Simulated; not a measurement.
Reactions of `O[Si](O)([SiH3])Cl`.

Program: an electronic-structure code. Geometries: PBE0-D4/def2-TZVP. ΔE: electronic, gas phase. CCSD(T)/CBS adds triple-zeta CCSD(T) − MP2 to the extrapolated MP2 energy (def2 sets, frozen cores). This one scheme is used for every species. DFT in def2-TZVPP. No spin–orbit coupling; open shells (•) take unrestricted orbitals. For Br, Ga outer-core shells are correlated without core-valence functions, which leaves a few kJ/mol of doubt a bond. Scalar relativity is left out up to krypton. Each species was taken in one conformer, which may not be the lowest.

| reaction | MP2/CBS(def2) (kJ/mol) | HF/CBS(def2) (kJ/mol) | B2PLYP (kJ/mol) | CCSD(T)/CBS(def2) (kJ/mol) |
| --- | --- | --- | --- | --- |
| `O[Si](O)([SiH3])Cl` + `FB(S)O[SiH3]` → `O[Si](O)([SiH3])O[SiH3]` + `FB(S)Cl` | 29 | 32 | 28 | 29 |
| `O[Si](O)([SiH3])Cl` + `C=CB(C)N` → `C=CB(N)[SiH3]` + `C[Si](O)(O)Cl` | 2 | 6 | 4 | 4 |
| `O[Si](O)([SiH3])Cl` + H₂ → `O[SiH](O)[SiH3]` + HCl | 109 | 85 | 95 | 99 |
| `O[Si](O)([SiH3])Cl` + `[Cl][Ga]([Cl])[Cl]` → `O[Si](O)(Cl)[SiH2]Cl` + `[Cl][GaH][Cl]` | 10 | 19 | 16 | 13 |
| `O[Si](O)([SiH3])Cl` + CH₄ → `C[Si](O)(O)[SiH3]` + HCl | 120 | 126 | 118 | 115 |
| `O[Si](O)([SiH3])Cl` + `Cl[SiH2]Cl` → `O[Si](O)(Cl)[SiH](Cl)Cl` + SiH₄ | 1 | 8 | 4 | 2 |
| `O[Si](O)([SiH3])Cl` + `O[SiH3]` → `O[Si](O)([SiH3])O[SiH3]` + HCl | -17 | -31 | -21 | -23 |
| `O[Si](O)([SiH3])Cl` + HBr → `O[Si](O)([SiH3])Br` + HCl | 1 | 7 | 5 | 2 |
| `O[Si](O)([SiH3])Cl` → `[OH]`• + `O[Si]([SiH3])Cl`• | 592 | 417 | 539 | 560 |
| `O[Si](O)([SiH3])Cl` → `O[Si](O)Cl`• + `[SiH3]`• | 346 | 250 | 323 | 346 |

Largest T1 diagnostic: 0.015, for `O[Si]([SiH3])Cl`•.

Wall-clock times of runs on species here (2 to 14 atoms): PBE0-D4/def2-TZVPP single point (25 runs), 0.05 to 13 s each on 2 to 4 threads, plus one NVIDIA H100 GPU for 3 of the runs; PBE0-D4/def2-TZVP vibrational analysis (21 runs), 0.15 s to 3 min each on 2 to 4 threads, plus one NVIDIA H100 GPU for one of the runs. They ran on various AMD EPYC, Arm Neoverse and Intel Xeon processors (where recorded). Some hosts and some GPUs were shared with other jobs. The program was a development build.
